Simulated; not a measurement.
Reactions of CH5FOSn, SMILES `[CH3][SnH]([OH])[F]`.

Isolated molecules relaxed with PBE0-D4/def2-TZVP; ΔE leaves out vibrations. CCSD(T)/CBS is the MP2 limit (def2-TZVPP, def2-QZVPP) plus CCSD(T) − MP2 in def2-TZVPP, frozen cores. This one scheme is used for every species. Functionals use def2-TZVPP. Elements past krypton have def2 core potentials. For Br, In, Nb, Sn outer-core shells are correlated without core-valence functions, which leaves a few kJ/mol of doubt a bond. Scalar relativity is left out up to krypton. One conformer a species, not always the lowest.

```tsv
reaction	PBE-D4 (kJ/mol)	CCSD(T)/CBS(def2) (kJ/mol)
`[CH3][SnH]([OH])[F]` + `BrC1=N[SiH2]1` → `[CH3][SnH]([OH])[Br]` + `FC1=N[SiH2]1`	-27	-28
`[CH3][SnH]([OH])[F]` + `F[SiH2][SnH3]` → `[OH][SnH2][F]` + `[CH3][SnH2][SiH2]F`	14	14
`[CH3][SnH]([OH])[F]` + `C#[C][InH2]` → `C#[C][SnH]([CH3])[F]` + `[OH][InH2]`	1	1
`[CH3][SnH]([OH])[F]` + `CS[SiH]` → `C[S][SnH]([CH3])[F]` + `O[SiH]`	-25	-37
`[CH3][SnH]([OH])[F]` + `OCS[SiH3]` → `[CH3][Sn]([OH])([OH])[F]` + `CS[SiH3]`	-110	-125
`[CH3][SnH]([OH])[F]` + `O=C[SiH2][SiH2][AlH2]` → `[CH3][SnH]([OH])[AlH2]` + `O=C[SiH2][SiH2]F`	-48	-67
`[CH3][SnH]([OH])[F]` + `O[SiH](F)[SiH3]` → `C[SiH2][SiH](O)F` + `[OH][SnH2][F]`	-4	4
`[CH3][SnH]([OH])[F]` + `[F][Zn][CH2]Cl` → `[OH][SnH]([F])[CH2]Cl` + `[CH3][Zn][F]`	0	3
`[CH3][SnH]([OH])[F]` + `[NH2][Nb]([NH2])([OH])=[S]` → `[CH3][SnH]([NH2])[OH]` + `[NH2][Nb]([OH])([F])=[S]`	-21	-17
`[CH3][SnH]([OH])[F]` + `CC(C)(C)[NH][In]([F])[F]` → `[CH3][SnH]([F])[NH]C(C)(C)C` + `[OH][In]([F])[F]`	30	29
```

Largest T1 diagnostic: 0.023, for `[NH2][Nb]([OH])([F])=[S]`.

Wall-clock times of runs on species here (4 to 22 atoms): PBE-D4/def2-TZVPP single point (30 runs), 0.4 to 6.5 s each on 2 to 6 threads, plus one NVIDIA H100 GPU for 3 of the runs; PBE0-D4/def2-TZVP vibrational analysis (23 runs), 6 s to 5 min each on 2 to 4 threads, plus one NVIDIA H100 GPU for one of the runs. They ran on various AMD EPYC, Arm Neoverse and Intel Xeon processors (where recorded). Some hosts and some GPUs were shared, so the times are rough. The program was a development build.
